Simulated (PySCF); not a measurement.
PySCF input:

```python
from pyscf import gto, scf, dft

mol = gto.M(
    atom='''
    Be   -0.00000000   -0.00000000   -0.95051621
    F     0.00000000    0.00000000    0.42245165
    ''',
    basis='def2-tzvpd',
    charge=0,
    spin=1,
    symmetry='C2v',
    verbose=4,
)

mf = dft.UKS(mol, xc='mn15').density_fit(auxbasis='def2-universal-jkfit')
mf.grids.level = 4
mf.conv_tol = 1e-9
mf.max_cycle = 100
mf.max_memory = 1500
mf.kernel()
if not mf.converged:
    mf = mf.newton()
    mf.kernel(mf.make_rdm1())
mf.analyze()
```

Question: What final total energy does it print?

Answer: -114.56494 Eh (MN15/def2-TZVPD).
